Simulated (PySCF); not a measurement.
How do the members of this family differ from one of them?

PySCF, B3LYP/def2-SVPD, density fitting, gas phase; each molecule at its own PBE0-D3(BJ)/def2-SVP geometry, one conformer. Singlet excitations by full TDDFT with frozen cores and triplets by Tamm–Dancoff TDDFT. 

Reference: `C=[CH][Sn]([NH]C)([NH]C)[NH]C`, with HOMO energy -5.92 eV, LUMO energy -0.61 eV, lowest singlet excitation 4.53 eV, lowest triplet excitation 4.33 eV, mean polarisability 127.7 au and dipole moment 0.42 D.

Changes against it:

```csv
molecule,Δ HOMO energy (eV),Δ LUMO energy (eV),Δ lowest singlet excitation (eV),Δ lowest triplet excitation (eV),Δ mean polarisability (au),Δ dipole moment (D)
C=[CH][Sn]([SiH3])([SiH3])[SiH3],-1.11,-0.30,+1.02,-0.16,+41.1,+0.15
C=[CH][Sn]([O]C)([O]C)[O]C,-1.45,-0.65,+0.65,+0.01,-14.6,+1.12
C=[CH][Sn]([I])([I])[I],-1.42,-2.57,-1.21,-1.30,+54.4,+2.10
```

Rows whose labels were lost:

```json
{"row": "P", "Δ HOMO energy (eV)": "-2.63", "Δ LUMO energy (eV)": "-1.30", "Δ lowest singlet excitation (eV)": "+1.15", "Δ lowest triplet excitation (eV)": "+0.06", "Δ mean polarisability (au)": "-6.6", "Δ dipole moment (D)": "+5.53"}
{"row": "Q", "Δ HOMO energy (eV)": "-2.25", "Δ LUMO energy (eV)": "-2.23", "Δ lowest singlet excitation (eV)": "-0.16", "Δ lowest triplet excitation (eV)": "-0.26", "Δ mean polarisability (au)": "+6.0", "Δ dipole moment (D)": "+2.95"}
```

**Question.** Which row belongs to which of `C=[CH][Sn]([N]=C=O)([N]=C=O)[N]=C=O` and `C=[CH][Sn]([Br])([Br])[Br]`?

**Answer.** P = `C=[CH][Sn]([N]=C=O)([N]=C=O)[N]=C=O` and Q = `C=[CH][Sn]([Br])([Br])[Br]`. P and Q are told apart most clearly by the dipole moment (+5.53 against +2.95 D).

**Question.** Which row has the smallest HOMO–LUMO gap and which the largest, and does the HOMO or the LUMO shift more there?

**Answer.** Smallest, counted from the reference: `C=[CH][Sn]([I])([I])[I]`, -1.15 eV (HOMO -1.42, LUMO -2.57), the larger shift being that of the LUMO. Largest: P, +1.33 eV (HOMO -2.63, LUMO -1.30), the larger shift being that of the HOMO.

Time and hardware: 6 timed runs behind this (TDDFT B3LYP/def2-SVPD; inputs of 9 to 24 atoms) needed 99 s to 27 min of wall time each (median 4.8 min), on one thread of Arm Neoverse V1 or Intel Xeon at 2.5 GHz. The hosts were shared with other jobs, which can slow a run.
